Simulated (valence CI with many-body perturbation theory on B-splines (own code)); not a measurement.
**Th LXX: key properties**

Level of theory: relativistic CI+MBPT: three valence electrons over a frozen Dirac-Fock core [Ar], a basis of 7 s, 7 p, 8 d, 6 f, 4 g, 1 h functions for each j, with the one-electron correlation potential Σ1, the two-electron term Σ2, the three-electron term Σ3, Breit, model QED; selected CI, second order for the rest, scaled by the run's own slope (own B-spline code, finite nucleus).

The last digits are not significant, and no measured levels were compared; by estimate large intervals hold to a few tenths of a per cent, small ones and those within an open d or f shell to about a per cent. The list stops below the first excitations out of the core. Only levels of the ground parity were solved; by the run's estimate the other parity begins above the list, which can be wrong where configurations are misplaced.

Levels are named by their leading jj configuration (3d3/2^4 stands for four electrons in 3d with j = 3/2), which in mixed levels can hold well under half, so a name can repeat and another be missing.

Rates and lifetimes use the calculated energies. Strong lines usually hold to 10 to 20 %, long lifetimes can be off by a factor of two.

Problem. What is the ground level?

Solution. (3d3/2^3) J=3/2, composition 43 % 3d3 2D + 39 % 3d3 4F + 13 % 3d3 2P, g = 0.747.

Problem. What is the ionisation energy?

Solution. 8354.7 eV; NIST lists 8350 ± 50 eV (theoretical).

Problem. How well does LS coupling describe the low levels?

Solution. Among the lowest 7 levels the leading LS term, summed over configurations, holds 52 % on average. For single configurations the figures are 52 % in LS and 100 % in jj coupling. Terms mix most in the J = 3/2 level at 1472400 cm⁻¹, where the leading one holds 38 %.

The calculation behind this needed 14 s of wall time on one thread of Arm Neoverse V2. The host was shared with other jobs.
